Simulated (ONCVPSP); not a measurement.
# Cm: variants of one ONCV potential

Base potential:

- Element: Cm (Z = 96)
- Generator: ONCVPSP 4.0.1
- Type: optimised norm-conserving Vanderbilt (ONCV)
- Functional: PBE
- Relativity: scalar-relativistic
- Frozen core: [Xe] 4f14 5d10 5f7
- Valence charge: 11
- Reference configuration: 6s2 6p6 6d1 7s2
- Partial waves: 6s+7s: rc 2.45 bohr, ncon 4, nbas 8, qcut 5.4 1/bohr, 3 projectors, debl 0.3 Ha; 6p: rc 2.00 bohr, ncon 3, nbas 6, qcut 5.9 1/bohr, 2 projectors, debl 2.9 Ha; 6d: rc 3.55 bohr, ncon 4, nbas 9, qcut 4.5 1/bohr, 2 projectors, debl 1 Ha
- Local potential: polynomial inside 1.35 bohr (lpopt 5, dvloc0 0 Ha)
- Core correction: Teter function fitted to the true core (icmod 2), fcfact 0.5

All-electron outer shells of the reference configuration (PBE, scalar-relativistic, ld1.x):

| shell | level (eV) | outermost node (bohr) | outermost maximum (bohr) |
| --- | --- | --- | --- |
| 6s | -56.05 | 0.72 | 1.23 |
| 6p | -25.95 | 0.82 | 1.49 |
| 5f | -6.80 | 0.40 | 0.91 |
| 7s | -4.53 | 1.60 | 3.23 |
| 6d | -2.01 | 0.98 | 2.25 |

Cutoffs, loose and tight: the cutoffs (Ha) at which the residual kinetic energy of the hardest occupied pseudo-wave falls to 1 and 0.1 mHa per electron. They do not see the model core or the augmentation charge, which bear on the density cutoff. Test errors are all-electron minus pseudo excitation energies from the reference, over the configurations 6s2 6p6 6d1 7s1; 6s2 6p6 6d1 7s0; 6s2 6p6 6d0 7s0; 6s2 6p6 6d2 7s0. A dash means not determined; rows that change the core or the reference have their own tests. The largest error is taken over the tests solved by every variant that gives reliable tests at all: 6s2 6p6 6d1 7s0; 6s2 6p6 6d1 7s1; 6s2 6p6 6d2 7s0.

A true bound ghost makes a file unfit for plane-wave use even where its test errors are small: the radial tests pick states by their node count and pass the ghost by.

| change | outcome | cutoff, loose | cutoff, tight | bound ghosts | GHOST(+) flags above zero | largest test error (meV) |
| --- | --- | --- | --- | --- | --- | --- |
| base | generated | 13 Ha | 16 Ha | none | s, p, d | -3.0 |
| all radii but the core radius scaled by about 0.79 (s 1.92, p 1.58, d 2.80 bohr); local potential polynomial inside 1.06 bohr (lpopt 5, dvloc0 0 Ha) | generated | 16 Ha | 36 Ha | s, p | s, d | +6.9 |
| all radii but the core radius scaled by about 0.86 (s 2.10, p 1.72, d 3.04 bohr); local potential polynomial inside 1.16 bohr (lpopt 5, dvloc0 0 Ha) | generated | 15 Ha | 23 Ha | s | s, p, d | +4.6 |
| all radii but the core radius scaled by about 0.91 (s 2.24, p 1.82, d 3.24 bohr); local potential polynomial inside 1.22 bohr (lpopt 5, dvloc0 0 Ha) | generated | 14 Ha | 17 Ha | s | p, d | +2.4 |
| all radii but the core radius scaled by about 0.97 (s 2.38, p 1.94, d 3.44 bohr); local potential polynomial inside 1.30 bohr (lpopt 5, dvloc0 0 Ha) | generated | 13 Ha | 16 Ha | s | p, d | +2.4 |
| all radii but the core radius scaled by about 1.06 (s 2.60, p 2.12, d 3.78 bohr); local potential polynomial inside 1.44 bohr (lpopt 5, dvloc0 0 Ha) | generated | 12 Ha | 14 Ha | none | s, p, d | -5.4 |
| all radii but the core radius scaled by about 1.13 (s 2.78, p 2.26, d 4.02 bohr); local potential polynomial inside 1.52 bohr (lpopt 5, dvloc0 0 Ha) | generated | 11 Ha | 14 Ha | d | s, p | -9.2 |
| all radii but the core radius scaled by about 1.31 (s 3.20, p 2.62, d 4.64 bohr); local potential polynomial inside 1.76 bohr (lpopt 5, dvloc0 0 Ha) | generated | 7.9 Ha | 12 Ha | none | s | -18 |

Problem. What comes out with this change to the base: all radii but the core radius scaled by about 1.25 (s 3.08, p 2.50, d 4.46 bohr); local potential polynomial inside 1.70 bohr (lpopt 5, dvloc0 0 Ha)?

Solution. outcome: generated; cutoff, loose: 9.6 Ha; cutoff, tight: 13 Ha; bound ghosts: none; GHOST(+) flags above zero: s, p; largest test error (meV): -14.

Problem. What comes out with this change to the base: all radii but the core radius scaled by about 1.19 (s 2.90, p 2.38, d 4.22 bohr); local potential polynomial inside 1.60 bohr (lpopt 5, dvloc0 0 Ha)?

Solution. outcome: generated; cutoff, loose: 10 Ha; cutoff, tight: 13 Ha; bound ghosts: none; GHOST(+) flags above zero: s, d; largest test error (meV): -11.

Reading the sweep of the scale of all radii but the core radius (base = 1) (base included, trends over the rows without a ghost): The loose cutoff falls from 13 Ha at 1 to 7.9 Ha at 1.31. A larger radius leaves more room for a smooth pseudo-wave, so fewer plane waves are needed; a smaller one forces it to follow the all-electron wave where it bends sharply. Bound ghosts are found at 0.79, 0.86, 0.91, 0.97, 1.13.

Time and hardware: 10 timed runs behind this took 4.5 to 5.8 s of wall time each (median 4.8 s), on one thread (processor not recorded).
